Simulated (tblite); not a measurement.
A geometry optimisation, step by step.

C5H15NSi3.
Atom-mapped SMILES: `[CH2:1]=[C:2]([CH3:3])[C@:4]1([N:5]([SiH3:6])[SiH3:7])[CH2:8][SiH2:9]1` (hydrogens: H10, H11 on C1; H12, H13, H14 on C3; H15, H16, H17 on Si6; H18, H19, H20 on Si7; H21, H22 on C8; H23, H24 on Si9)

Computed with GFN2-xTB (tblite), gas phase: L-BFGS steps from a force-field or distance-geometry start until the largest atomic force falls under 0.01 eV/Å. 7 of its 141 geometries are shown.

Step 0: E = -718.6851 eV, largest atomic force 1.886 eV/Å
```
atom  x, y, z in Å  |  force x, y, z in eV/Å
C1      2.087    1.483    0.385    0.590   0.503  -0.182
C2      1.362    0.541   -0.194   -0.068  -0.162  -0.708
C3      1.767    0.100   -1.574    0.230  -0.816  -0.353
C4      0.203   -0.153    0.399    0.702   0.576  -1.113
N5     -0.820   -0.455   -0.555   -1.112   0.975  -0.054
Si6    -1.495    1.000   -1.370   -0.385  -0.242   0.397
Si7    -2.169   -1.423   -0.032   -0.550  -0.495  -0.160
C8     -0.151    0.292    1.793   -1.241  -0.637   1.269
Si9     0.683   -1.402    1.692    0.065  -0.595   0.942
H10     2.909    1.891   -0.204   -0.182   0.030   0.495
H11     1.924    1.899    1.362    0.035  -0.020  -0.069
H12     2.267    0.919   -2.120   -0.378  -0.456   0.151
H13     0.889   -0.292   -2.131    0.763   0.335   0.259
H14     2.502   -0.742   -1.485   -0.537   0.598  -0.092
H15    -0.678    1.504   -2.457    0.232  -0.018  -0.001
H16    -1.784    2.073   -0.382    0.212  -0.262  -0.227
H17    -2.810    0.588   -1.916    0.346   0.090   0.011
H18    -2.785   -2.091   -1.214    0.323   0.356   0.315
H19    -3.147   -0.556    0.651   -0.128  -0.191  -0.044
H20    -1.837   -2.489    0.920   -0.052   0.104  -0.284
H21     0.447    0.999    2.377   -0.744   0.193  -0.750
H22    -1.271    0.288    1.954    1.506   0.309   0.149
H23     2.104   -1.492    1.981   -0.036  -0.004   0.031
H24    -0.209   -2.461    2.127    0.410  -0.173   0.018
```

Step 23: E = -719.3614 eV, largest atomic force 0.242 eV/Å
```
atom  x, y, z in Å  |  force x, y, z in eV/Å
C1      2.048    1.463    0.323   -0.004   0.018   0.016
C2      1.295    0.519   -0.236    0.024   0.061  -0.105
C3      1.726   -0.033   -1.573    0.016  -0.042   0.021
C4      0.134   -0.120    0.434    0.123  -0.078  -0.119
N5     -1.023   -0.294   -0.414   -0.021   0.037   0.097
Si6    -1.495    1.127   -1.326    0.012  -0.054   0.086
Si7    -2.283   -1.444   -0.062    0.025   0.019  -0.036
C8     -0.142    0.262    1.901   -0.083   0.134  -0.184
Si9     0.792   -1.351    1.762   -0.083  -0.005  -0.070
H10     2.916    1.855   -0.182   -0.032  -0.015   0.019
H11     1.843    1.883    1.290    0.031   0.074  -0.008
H12     2.195    0.754   -2.166   -0.090  -0.092   0.009
H13     0.899   -0.463   -2.134    0.023   0.001   0.105
H14     2.474   -0.814   -1.419   -0.062  -0.021   0.039
H15    -0.458    1.482   -2.290   -0.008   0.039  -0.007
H16    -1.748    2.273   -0.449    0.026  -0.004   0.050
H17    -2.730    0.757   -2.010    0.008   0.009  -0.035
H18    -2.755   -1.922   -1.365    0.049  -0.016   0.073
H19    -3.431   -0.870    0.666    0.080   0.009  -0.024
H20    -1.735   -2.523    0.759    0.002   0.016  -0.126
H21     0.298    1.175    2.271    0.009   0.020   0.065
H22    -1.201    0.230    2.116   -0.026  -0.064   0.123
H23     2.231   -1.344    1.972   -0.002   0.047  -0.042
H24     0.139   -2.585    2.141   -0.019  -0.091   0.054
```

Step 47: E = -719.4413 eV, largest atomic force 0.169 eV/Å
```
atom  x, y, z in Å  |  force x, y, z in eV/Å
C1      1.993    1.546    0.230    0.004  -0.043  -0.043
C2      1.276    0.526   -0.232   -0.064  -0.037   0.030
C3      1.665   -0.217   -1.476    0.037  -0.049  -0.074
C4      0.118   -0.083    0.461   -0.064  -0.039   0.071
N5     -1.028   -0.234   -0.403   -0.037   0.127   0.066
Si6    -1.469    1.239   -1.243   -0.001  -0.007   0.048
Si7    -2.211   -1.480   -0.185    0.065   0.041  -0.060
C8     -0.151    0.304    1.925   -0.115   0.045  -0.003
Si9     0.778   -1.318    1.772   -0.039  -0.038  -0.032
H10     2.866    1.892   -0.295    0.019   0.034  -0.037
H11     1.749    2.075    1.132   -0.008   0.005  -0.016
H12     2.081    0.449   -2.223    0.142   0.067  -0.063
H13     0.807   -0.726   -1.907   -0.074   0.012   0.018
H14     2.402   -0.980   -1.229    0.093   0.021   0.006
H15    -0.407    1.663   -2.156    0.011  -0.039   0.012
H16    -1.721    2.320   -0.285   -0.002  -0.024   0.018
H17    -2.679    0.931   -2.000    0.005  -0.010   0.021
H18    -2.711   -1.808   -1.521    0.003  -0.007   0.041
H19    -3.326   -1.059    0.673   -0.041  -0.017   0.027
H20    -1.524   -2.613    0.423    0.003  -0.066  -0.039
H21     0.269    1.222    2.317    0.057  -0.065  -0.048
H22    -1.204    0.234    2.175    0.028  -0.008   0.008
H23     2.231   -1.283    1.864   -0.004   0.006   0.048
H24     0.184   -2.578    2.190   -0.018   0.091   0.000
```

Step 70: E = -719.5174 eV, largest atomic force 0.087 eV/Å
```
atom  x, y, z in Å  |  force x, y, z in eV/Å
C1      1.873    1.637   -0.028   -0.002   0.000   0.027
C2      1.284    0.473   -0.273    0.022  -0.002  -0.006
C3      1.750   -0.399   -1.405   -0.027  -0.002   0.011
C4      0.135   -0.083    0.501    0.042   0.076   0.004
N5     -1.044   -0.180   -0.330    0.050   0.035   0.005
Si6    -1.522    1.350   -1.019   -0.008   0.016   0.021
Si7    -2.057   -1.582   -0.371    0.043  -0.004   0.002
C8     -0.087    0.427    1.942    0.008  -0.008  -0.053
Si9     0.598   -1.317    1.877   -0.011   0.012  -0.038
H10     2.693    1.984   -0.638   -0.031  -0.015   0.056
H11     1.561    2.298    0.761    0.023  -0.025  -0.007
H12     2.223    0.189   -2.190    0.004  -0.022   0.053
H13     0.909   -0.943   -1.829   -0.026  -0.018  -0.004
H14     2.473   -1.125   -1.032   -0.016  -0.013  -0.015
H15    -0.486    1.847   -1.922   -0.010  -0.016  -0.050
H16    -1.736    2.327    0.051   -0.002   0.016   0.024
H17    -2.764    1.112   -1.743   -0.035  -0.021  -0.010
H18    -2.731   -1.590   -1.668    0.015  -0.004   0.020
H19    -3.051   -1.551    0.710   -0.016  -0.049   0.029
H20    -1.199   -2.764   -0.235    0.004   0.054  -0.016
H21     0.514    1.260    2.279   -0.035  -0.022  -0.037
H22    -1.131    0.560    2.195    0.024   0.000  -0.004
H23     2.029   -1.485    2.090   -0.006   0.006  -0.001
H24    -0.246   -2.425    2.284   -0.011   0.005  -0.010
```

Step 93: E = -719.5444 eV, largest atomic force 0.054 eV/Å
```
atom  x, y, z in Å  |  force x, y, z in eV/Å
C1      1.902    1.617   -0.050   -0.017   0.000  -0.022
C2      1.284    0.467   -0.282    0.034  -0.006   0.035
C3      1.740   -0.470   -1.367   -0.014   0.007   0.025
C4      0.120   -0.029    0.503    0.000  -0.006  -0.003
N5     -1.072   -0.122   -0.311   -0.011  -0.019   0.017
Si6    -1.604    1.400   -0.974    0.019  -0.009  -0.013
Si7    -1.940   -1.611   -0.440   -0.040   0.034   0.012
C8     -0.083    0.497    1.937   -0.003   0.009  -0.026
Si9     0.528   -1.275    1.884    0.000   0.004   0.013
H10     2.748    1.934   -0.636    0.001  -0.010  -0.006
H11     1.579    2.302    0.715    0.026  -0.006  -0.003
H12     2.317    0.053   -2.127   -0.009   0.001   0.024
H13     0.883   -0.952   -1.834   -0.013   0.043  -0.002
H14     2.366   -1.252   -0.933   -0.009   0.010  -0.004
H15    -0.641    1.866   -1.977   -0.029  -0.006   0.001
H16    -1.712    2.395    0.097    0.004  -0.022  -0.009
H17    -2.910    1.149   -1.579    0.031   0.012   0.021
H18    -2.754   -1.547   -1.648    0.004   0.007  -0.033
H19    -2.806   -1.839    0.727    0.005  -0.009   0.011
H20    -0.949   -2.687   -0.533    0.017  -0.030  -0.014
H21     0.553    1.307    2.268   -0.011  -0.016  -0.019
H22    -1.119    0.676    2.194    0.004  -0.003  -0.017
H23     1.942   -1.516    2.126    0.015   0.017  -0.003
H24    -0.384   -2.343    2.248   -0.003  -0.003   0.014
```

Step 117: E = -719.5590 eV, largest atomic force 0.045 eV/Å
```
atom  x, y, z in Å  |  force x, y, z in eV/Å
C1      1.987    1.563    0.036   -0.009  -0.013   0.013
C2      1.283    0.477   -0.259   -0.016  -0.029   0.001
C3      1.671   -0.413   -1.404    0.014  -0.022   0.005
C4      0.108   -0.011    0.510   -0.027  -0.017   0.000
N5     -1.075   -0.148   -0.307   -0.017   0.017  -0.023
Si6    -1.609    1.354   -1.011    0.016   0.026  -0.014
Si7    -1.917   -1.651   -0.452    0.039  -0.008   0.021
C8     -0.132    0.531    1.930    0.008   0.000   0.021
Si9     0.546   -1.218    1.920   -0.013   0.008   0.019
H10     2.849    1.846   -0.544   -0.008   0.007   0.002
H11     1.737    2.216    0.853    0.007   0.017  -0.009
H12     2.390    0.077   -2.054   -0.014   0.006  -0.027
H13     0.792   -0.698   -1.982    0.018   0.028   0.007
H14     2.123   -1.328   -1.015   -0.025   0.007  -0.008
H15    -0.739    1.736   -2.131   -0.008  -0.015   0.032
H16    -1.569    2.392    0.020    0.005   0.010  -0.005
H17    -2.977    1.143   -1.477    0.009  -0.002   0.008
H18    -2.755   -1.547   -1.643    0.011  -0.029  -0.007
H19    -2.751   -1.934    0.726    0.008   0.016   0.002
H20    -0.913   -2.714   -0.592   -0.009   0.017  -0.008
H21     0.461    1.371    2.259   -0.006  -0.003  -0.017
H22    -1.180    0.672    2.165    0.018  -0.015  -0.018
H23     1.972   -1.379    2.157    0.012  -0.005   0.010
H24    -0.317   -2.318    2.302   -0.012  -0.002  -0.004
```

Step 140: E = -719.5629 eV, largest atomic force 0.010 eV/Å
```
atom  x, y, z in Å  |  force x, y, z in eV/Å
C1      2.011    1.535    0.063   -0.002   0.003  -0.001
C2      1.282    0.472   -0.252   -0.009   0.003  -0.002
C3      1.637   -0.390   -1.430   -0.001   0.008   0.004
C4      0.106   -0.011    0.516   -0.002  -0.003   0.001
N5     -1.075   -0.151   -0.306    0.003   0.007  -0.001
Si6    -1.607    1.349   -1.014   -0.001  -0.003   0.004
Si7    -1.878   -1.673   -0.457   -0.002   0.007  -0.005
C8     -0.149    0.545    1.928    0.003   0.001  -0.005
Si9     0.533   -1.200    1.945   -0.002   0.000   0.005
H10     2.871    1.817   -0.522    0.001  -0.001   0.003
H11     1.784    2.176    0.896    0.006  -0.001  -0.001
H12     2.414    0.073   -2.033    0.006  -0.003   0.001
H13     0.760   -0.562   -2.052   -0.007  -0.003   0.001
H14     1.992   -1.360   -1.081   -0.001  -0.004  -0.004
H15    -0.777    1.696   -2.174    0.000  -0.005   0.005
H16    -1.499    2.408   -0.010   -0.004  -0.008  -0.002
H17    -2.996    1.153   -1.418    0.000  -0.004   0.000
H18    -2.723   -1.600   -1.645    0.005  -0.001  -0.004
H19    -2.696   -1.968    0.729   -0.008   0.001   0.000
H20    -0.852   -2.710   -0.604    0.005  -0.002  -0.001
H21     0.432    1.397    2.250    0.001   0.002   0.004
H22    -1.201    0.678    2.144    0.005   0.006   0.004
H23     1.955   -1.360    2.205    0.003  -0.002  -0.003
H24    -0.337   -2.296    2.330    0.000   0.003  -0.004
```

Q: Summarise the path.

A: The energy falls by 0.8777 eV from step 0 to step 140; nine tenths of that is first reached at step 55. It falls at every step. The largest force goes from 1.886 to 0.010 eV/Å. Among the bonds N5–Si6 changes most, from 1.799 to 1.742 Å; the atoms move by 0.680 Å rms after alignment.

Q: Follow the three bonds and two angles with the largest change from start to end.

A: 
```tsv
step	E above end (eV)	largest force (eV/Å)	N5–Si6 (Å)	C8–H22 (Å)	C4–Si9 (Å)	Si6–N5–Si7 (°)	Si9–C8–H21 (°)
0	0.8777	1.886	1.799	1.131	1.862	107.1	111.4
6	0.4130	0.497	1.755	1.083	1.933	111.5	121.4
12	0.2947	0.273	1.755	1.086	1.926	112.2	124.2
18	0.2317	0.360	1.746	1.081	1.918	115.2	123.4
24	0.1940	0.239	1.752	1.079	1.925	116.8	123.4
30	0.1631	0.166	1.750	1.085	1.923	118.3	123.5
37	0.1439	0.133	1.750	1.085	1.919	119.6	123.3
43	0.1325	0.108	1.748	1.082	1.915	119.4	123.5
49	0.1122	0.167	1.749	1.082	1.922	119.6	125.5
55	0.0846	0.142	1.748	1.086	1.905	120.5	124.0
61	0.0609	0.094	1.744	1.082	1.906	121.2	123.1
67	0.0495	0.091	1.745	1.080	1.907	122.1	122.2
73	0.0410	0.088	1.744	1.084	1.905	123.2	121.2
79	0.0324	0.087	1.745	1.081	1.903	124.4	120.8
85	0.0247	0.046	1.742	1.081	1.904	124.9	121.1
91	0.0199	0.050	1.743	1.083	1.904	124.7	121.4
97	0.0162	0.066	1.742	1.082	1.905	124.7	121.6
103	0.0127	0.047	1.743	1.082	1.905	124.3	122.3
110	0.0077	0.070	1.742	1.082	1.907	124.5	122.2
116	0.0046	0.048	1.743	1.083	1.906	124.4	121.9
122	0.0020	0.034	1.742	1.082	1.908	125.0	122.0
128	0.0007	0.013	1.742	1.082	1.907	125.1	122.4
134	0.0003	0.018	1.742	1.082	1.908	125.3	122.3
140	0.0000	0.010	1.742	1.082	1.908	125.5	122.4
```

The cost below is that of the whole relaxation. Hardware: Arm Neoverse N1, one thread, shared host with 64 logical CPUs at a one-minute load of 62. Cost: 3.2 s of wall time.
